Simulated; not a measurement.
Consider the formal exchange of groups at a B–S bond: `BS` + `OCOC[SiH3]` → `BOC[SiH3]` + `OCS`.

Program: an electronic-structure code. Geometries: PBE0-D4/def2-TZVP. ΔE: electronic, gas phase. CBS: MP2 limit from def2 TZ/QZ plus the TZ coupled-cluster correction, frozen cores. This one scheme is used for every species. Functionals use def2-TZVPP. One conformer a species, not always the lowest.

```json
{"level": "r2SCAN-D4", "ΔE (eV)": "-0.29"}
{"level": "ωB97X-V", "ΔE (eV)": "-0.34"}
{"level": "ωB97M-V", "ΔE (eV)": "-0.37"}
{"level": "r2SCAN", "ΔE (eV)": "-0.30"}
{"level": "MP2/def2-TZVPP", "ΔE (eV)": "-0.37"}
{"level": "CCSD/def2-TZVPP", "ΔE (eV)": "-0.35"}
{"level": "CCSD(T)/def2-TZVPP", "ΔE (eV)": "-0.33"}
{"level": "SCS-MP2/def2-QZVPP", "ΔE (eV)": "-0.42"}
```

Task: What does CCSD(T)/CBS give? (Best estimate.)

Result: The calculation gave: -0.38 eV. The listed levels differ from it by 0.09, 0.04, 0.01, 0.08, 0.01, 0.03, 0.05, -0.04 eV.

Largest T1 diagnostic among the species: 0.015.

In def2-TZVPP, CCSD(T) changes the Hartree–Fock value by +0.08 eV (the triples alone add +0.02 eV) and MP2 changes it by +0.04 eV.

CCSD(T)/CBS has its own doubt, a few kJ/mol and more with outer-core shells, so smaller differences from it don't rank the levels.

Wall-clock times of runs on species here (5 to 13 atoms): PBE0-D4/def2-TZVPP single point (4 runs), 0.55 to 3.9 s each; CCSD(T)/def2-TZVPP single point (4 runs), 1.5 s to 7.7 min each. They ran on 2 to 4 threads of various AMD EPYC, Arm Neoverse and Intel Xeon processors. The hosts were shared, so the times are rough. The program was a development build.
